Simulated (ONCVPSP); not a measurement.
Scattering properties, ONCV potential for Ru

| Property | Result |
| --- | --- |
| Element | ruthenium (Ru) |
| Generator | ONCVPSP 4.0.1 |
| Type | optimised norm-conserving Vanderbilt (ONCV) |
| Functional | LDA (Perdew-Zunger) |
| Relativity | scalar-relativistic |
| Frozen core | [Ar] 3d10 |
| Valence charge | 16 |
| Reference configuration | 4s2 4p6 4d7 (charge +1) |
| Partial waves | 4s: rc 1.50 bohr, ncon 3, nbas 6, qcut 6.2 1/bohr, 1 projector; 4p: rc 1.55 bohr, ncon 4, nbas 7, qcut 7.2 1/bohr, 3 projectors, debl 2.6 Ha; 4d: rc 1.45 bohr, ncon 4, nbas 8, qcut 5.7 1/bohr, 2 projectors, debl 4 Ha |
| Local potential | polynomial inside 1.35 bohr (lpopt 4, dvloc0 3 Ha) |
| Core correction | Teter function, fcfact 5.75, rcfact 1.55 |

The phase is arctan(r·R′/R) of the radial function R(r), unwrapped; energies in Ha, scanned from -5 to 5 Ha. A pole is an energy at which the radial function vanishes at the test radius. The pseudo phase is shifted by a multiple of π to meet the all-electron one at the reference energy, and phase errors are pseudo minus all-electron; the curves can meet again beyond the range given. Levels narrower than the energy grid can be missing from the lists of poles.

**Question.** For each channel, where are the poles, and over which energies does the pseudopotential scatter like the atom?

**Answer.**

```csv
channel,radius (bohr),reference energy (Ha),"poles, all-electron","poles, pseudo",unbroken range about the reference energy with phases within 0.05 rad,phase error 1 Ha above the reference energy (rad)
s,1.52,-3.08,-2.27,"-2.35, 3.62",-3.6 to -1.7,-0.028
p,1.57,-1.99,-1.06,-1.06,the whole range,-0.000
d,1.47,-0.47,1.64,1.64,the whole range,-0.000
```

Phases in the d channel:

```tsv
E (Ha)	all-electron	pseudo
-4.96	1.254	1.253
-4.72	1.240	1.240
-4.48	1.224	1.224
-4.24	1.207	1.206
-4.00	1.187	1.186
-3.76	1.163	1.163
-3.52	1.135	1.135
-3.28	1.102	1.102
-3.04	1.062	1.062
-2.80	1.012	1.012
-2.56	0.948	0.948
-2.32	0.864	0.864
-2.08	0.751	0.751
-1.84	0.594	0.594
-1.60	0.374	0.374
-1.36	0.080	0.079
-1.12	-0.265	-0.265
-0.88	-0.590	-0.590
-0.64	-0.847	-0.847
-0.40	-1.033	-1.033
-0.16	-1.167	-1.167
0.08	-1.265	-1.265
0.32	-1.340	-1.340
0.56	-1.400	-1.400
0.80	-1.448	-1.448
1.04	-1.489	-1.489
1.28	-1.525	-1.525
1.52	-1.556	-1.556
1.76	-1.585	-1.585
2.00	-1.612	-1.612
2.24	-1.638	-1.638
2.48	-1.664	-1.664
2.72	-1.690	-1.690
2.96	-1.717	-1.717
3.20	-1.746	-1.746
3.44	-1.778	-1.778
3.68	-1.813	-1.813
3.92	-1.854	-1.854
4.16	-1.903	-1.903
4.40	-1.963	-1.963
4.64	-2.040	-2.040
4.88	-2.142	-2.142
```

Run time: the ONCVPSP run behind this needed 2.2 s (wall time) on one thread (processor not recorded).
